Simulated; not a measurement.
An input meant for the cluster As5P4⁻ (charge -1, singlet).

```yaml
crystal:
  periodic: [false, false, false]
  atoms:
    - {symbol: P, position_ang: [1.376099, 2.006142, -0.436912]}
    - {symbol: P, position_ang: [2.297888, 0.148016, 0.418460]}
    - {symbol: P, position_ang: [-0.782936, 1.462254, -0.954904]}
    - {symbol: P, position_ang: [1.088971, 1.457455, 1.760643]}
    - {symbol: As, position_ang: [-1.217586, 0.904655, 1.291365]}
    - {symbol: As, position_ang: [0.887482, -1.687474, -0.304760]}
    - {symbol: As, position_ang: [-2.139417, -2.066803, -0.934417]}
    - {symbol: As, position_ang: [-0.478208, -0.637512, -2.053210]}
    - {symbol: As, position_ang: [-1.032313, -1.586744, 1.213735]}
basis:
  gaussian: {orbitals: aug-cc-pVTZ}
total_charge: -1
hamiltonian: {xc: {name: HF}}
correlation: {method: mp2, frozen_orbitals: {P: 9}}
scf: {lower_state_search: off}
output: {forces: true}
```

```sh
$ dft run in.yaml --threads 4 --pin off --events-out ev --progress --plain --max-ram 6963MiB
```

It prints (some lines left out):

```
Functional definition: HF
  name "HF"
  cite "Fock, Z. Phys. 61, 126 (1930) doi:10.1007/BF01340294"
  parent pbe
  exchange = exact_x
  correlation = 0
these checks for a lower state are left out or cut short: starts, cluster_reference, orbital_swaps, neighbouring_geometries, increment
Error: "frozen_orbitals" has no count for As
```

In this input frozen orbitals are typed for one element alone, and the program wants a count for each (the count typed has to fit that element's core, too). The program refused the input.

Time and hardware: the calculation behind this (9 atoms in its input) lasted 0.05 s of wall time on 4 threads of Arm Neoverse V1. The host was shared, so the time is rough. The program was a development build.
